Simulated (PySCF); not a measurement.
This PySCF input asks for the NMR shieldings of SMILES C/N=C/[C@@H]1C[SiH2]N[SiH2]1, C$_{4}$H$_{12}$N$_{2}$Si$_{2}$; the geometry comes from PBE0-D3(BJ)/def2-SVP.

```python
import basis_set_exchange as bse
import numpy as np
from pyscf import gto, dft
from pyscf.prop import nmr

atoms = """
C     3.569343    0.617236    0.207848
N     2.343078   -0.047827    0.538031
C     1.306346    0.217743   -0.136619
C    -0.027546   -0.384421    0.148482
C    -0.810038   -0.806782   -1.112369
Si   -2.631980   -1.022011   -0.650883
N    -2.707253    0.144817    0.644553
Si   -1.164811    0.790614    1.135562
H     3.488574    1.321673   -0.645588
H     3.937397    1.174018    1.085728
H     4.345063   -0.130009   -0.027569
H     1.333010    0.948759   -0.977631
H     0.137500   -1.250442    0.812217
H    -0.761826   -0.003307   -1.869961
H    -0.370763   -1.703243   -1.579944
H    -3.554580   -0.696601   -1.784264
H    -2.959061   -2.416439   -0.208433
H    -3.576524    0.415200    1.091050
H    -0.957274    2.219968    0.730724
H    -0.932570    0.705819    2.609448
"""
names = dict.fromkeys(["C", "N", "Si", "H"], "pcSseg-1")
basis = {el: gto.basis.parse(bse.get_basis(n, elements=[el], fmt="nwchem")) for el, n in names.items()}
mol = gto.M(atom=atoms, basis=basis, charge=0, verbose=0)
mf = dft.RKS(mol, xc="PBE0")
mf.grids.level = 2
mf.grids.alignment = dft.numint.BLKSIZE   # the property module wants whole blocks of grid points
mf.conv_tol = 1e-9
mf.kernel()

calc = nmr.RKS(mf)   # GIAO
C = mf.mo_coeff
Co = C[:, mf.mo_occ > 0]
resp = mf.gen_response(singlet=True, hermi=2)
def vind(x):   # induced exchange potential for any number of trial vectors
    d = np.einsum("pi,xij,qj->xpq", C, 2 * x.reshape(-1, C.shape[1], Co.shape[1]), Co, optimize=True)
    return np.einsum("xpq,pi,qj->xij", resp(d - d.transpose(0, 2, 1)), C, Co, optimize=True).ravel()
mo1, _ = nmr.rhf.solve_mo1(calc, with_cphf=vind)
sigma = calc.kernel(mo1)
for i, s in enumerate(sigma):   # ppm
    w = np.linalg.eigvalsh((s + s.T) / 2)
    print("%2d %-2s iso %8.1f  s11 %8.1f  s22 %8.1f  s33 %8.1f" % (i, mol.atom_pure_symbol(i), w.mean(), *w))
```

Problem. What does it print?

Solution. 
```
 0 C  iso    133.6  s11    103.6  s22    118.4  s33    178.8
 1 N  iso    -97.4  s11   -433.6  s22   -104.2  s33    245.6
 2 C  iso     12.9  s11    -84.2  s22     42.2  s33     80.7
 3 C  iso    151.9  s11    131.1  s22    144.2  s33    180.6
 4 C  iso    173.4  s11    161.1  s22    170.6  s33    188.6
 5 Si iso    368.9  s11    321.4  s22    356.0  s33    429.3
 6 N  iso    256.8  s11    229.4  s22    237.6  s33    303.2
 7 Si iso    372.2  s11    327.2  s22    354.1  s33    435.4
 8 H  iso     28.5  s11     26.6  s22     27.2  s33     31.8
 9 H  iso     27.7  s11     24.7  s22     26.1  s33     32.2
10 H  iso     27.6  s11     24.6  s22     26.0  s33     32.1
11 H  iso     23.8  s11     22.1  s22     23.9  s33     25.5
12 H  iso     28.7  s11     25.3  s22     27.1  s33     33.8
13 H  iso     30.1  s11     25.9  s22     27.9  s33     36.6
14 H  iso     30.1  s11     25.3  s22     27.5  s33     37.6
15 H  iso     26.3  s11     23.1  s22     23.6  s33     32.1
16 H  iso     26.3  s11     23.0  s22     23.6  s33     32.4
17 H  iso     31.5  s11     22.3  s22     27.2  s33     45.0
18 H  iso     26.6  s11     23.2  s22     24.6  s33     32.0
19 H  iso     26.4  s11     23.0  s22     24.4  s33     31.9
```

These numbers come from an equivalent density-fitted implementation of the same equations, which agrees with the script to about 0.01 ppm for H and up to a few tenths of a ppm for heavy atoms, so last digits may differ.

Problem. Turn these shieldings into chemical shifts. Scale: TMS for 13C (σref 184.41), 29Si (σref 351.99), 1H (σref 31.27); NH3 for 15N (σref 265.67) (reference shieldings calculated alike).

Solution. Averaging equivalent atoms: C 2: 171.5; C 0: 50.8; C 3: 32.5; C 4: 11.0; N 1: 363.0; N 6: 8.9; Si 5: -16.9; Si 7: -20.3; H 11: 7.42; H 15: 5.01; H 16: 4.95; H 19: 4.83; H 18: 4.66; H 8/9/10: 3.34; H 12: 2.54; H 14: 1.13; H 13: 1.12; H 17: -0.25 ppm. Experimental scales use liquid or dissolved standards, which lie at an offset from isolated NH3 (liquid NH3: subtract about 20 ppm). Unscaled 15N shifts of sp2 nitrogen come out 20 to 40 ppm too high even then.

Size and cost of the density-fitted run: 210 basis functions, 76 s wall time on 1 thread of an Arm Neoverse N1, shared host; peak memory 0.98 GiB.
